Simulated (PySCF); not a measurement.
**Correlation energy of Np⁷⁶⁺ (neptunium, charge +76)**

[Ne] 3s2 3p5, 2P determinant. All numbers are calculated (PySCF 2.14, scalar relativity by spin-free X2C-1e, in an uncontracted even-tempered set (16 s from 26 bohr⁻², ratio 2.5; 13 p from 34 bohr⁻², ratio 2.5; 4 d from 130 bohr⁻², ratio 2.7; 4 f from 200 bohr⁻², ratio 2.7)). Frozen: 1s2; 15 electrons correlated; the 18 highest virtual orbitals of each spin left out.

```csv
level,correlation energy (mhartree)
CCSD,-719.78
(T),-0.43
CCSD(T),-720.21
```

Diagnostics: T1 = 0.00015, D1 = 0.0007, largest double amplitude 0.011.

Spin-orbit coupling, absent here, splits the open shell strongly.

Cost of the coupled-cluster step: roughly 30 core-seconds, for 15 correlated electrons.

At this charge the one-electron X2C treatment keeps the bare 1/r₁₂, with no two-electron picture change or Breit term. The effect here is smaller than on the frozen 1s shell; and a scalar Hamiltonian misses the large spin-orbit splitting of the p shells.
